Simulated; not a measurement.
Values are calculated unless marked as measured or tabulated.
Species: Cn. Configuration: [Rn] 5f14 6d8 7s2 7d2 (a chosen configuration; the ground configuration is not known).

Level of theory: Dirac Kohn-Sham, PW91, spin-unpolarised, spherical densities, point nucleus; open shells fill j = l - 1/2 first (a radial shooting solver on a logarithmic mesh with Libxc functionals).

Energy parts (hartree):
part                        energy
total                  -47526.6488
kinetic                 69640.2088
electron-nucleus      -133319.1372
Hartree                 16861.3932
exchange-correlation     -709.1137

Orbitals (lengths in bohr, moments of r in powers of bohr; <r^-3> diverges for s and p1/2):
orbital  occ.  eigenvalue (hartree)  <r^-3>       <r>      <r^2>       <r^4>
1s1/2       2             -7092.226       -  0.009717  0.0001385   6.071e-08
2s1/2       2             -1441.719       -   0.03995   0.001972   7.291e-06
2p1/2       2             -1395.709       -   0.03114   0.001280   3.860e-06
2p3/2       4             -994.7588   74090   0.04462   0.002434  0.00001173
3s1/2       2             -385.9869       -    0.1062    0.01309   0.0002646
3p1/2       2             -365.7703       -   0.09848    0.01150   0.0002161
3p3/2       4             -268.7909   20140    0.1225    0.01751   0.0004811
3d3/2       4             -240.7212    3649    0.1044    0.01281   0.0002893
3d5/2       6             -224.2788    2427    0.1109    0.01432   0.0003535
4s1/2       2             -110.3423       -    0.2281    0.05902    0.004989
4p1/2       2             -100.8866       -    0.2243    0.05757    0.004859
4p3/2       4             -73.27588    5903    0.2682    0.08179    0.009663
4d3/2       4             -59.63805    1046    0.2595    0.07763    0.009151
4d5/2       6             -55.21477   670.5    0.2711    0.08446     0.01078
4f5/2       6             -37.31593   182.4    0.2504    0.07235    0.008827
4f7/2       8             -36.01568   165.2    0.2558    0.07535    0.009523
5s1/2       2             -28.84144       -    0.4518     0.2287     0.07257
5p1/2       2             -24.71296       -    0.4605     0.2386     0.08015
5p3/2       4             -16.82069    1679    0.5468     0.3356      0.1585
5d3/2       4             -11.11476   268.7    0.5784     0.3792      0.2104
5d5/2       6             -10.00709   168.4    0.6041     0.4134      0.2502
5f5/2       6              -3.29316   33.73    0.7028     0.5743      0.5504
5f7/2       8              -3.06105   29.96    0.7197     0.6025      0.6085
6s1/2       2              -5.54423       -    0.9248     0.9528       1.271
6p1/2       2              -4.08377       -    0.9904      1.097       1.723
6p3/2       4              -2.44494   325.1     1.222      1.672       4.056
6d3/2       4              -0.84755   33.50     1.570      2.817       12.83
6d5/2       4              -0.71485   19.65     1.677      3.221       16.97
7s1/2       2              -0.73079       -     2.210      5.465       44.01
7d3/2       2              -0.04430  0.9067     6.936      55.25        5063
7d5/2       0              -0.04065  0.5575     7.269      60.48        6007

The highest occupied level is 7d3/2 at -1.205 eV. The density falls to 0.001 e/bohr^3 at r = 5.11 bohr. Summed over all electrons, <r^2> = 173.6 bohr^2, which gives a Langevin (diamagnetic) susceptibility term of -137 x 10^-6 cm^3/mol.

The run behind this needed 0.42 s (wall time) on one thread (processor not recorded).
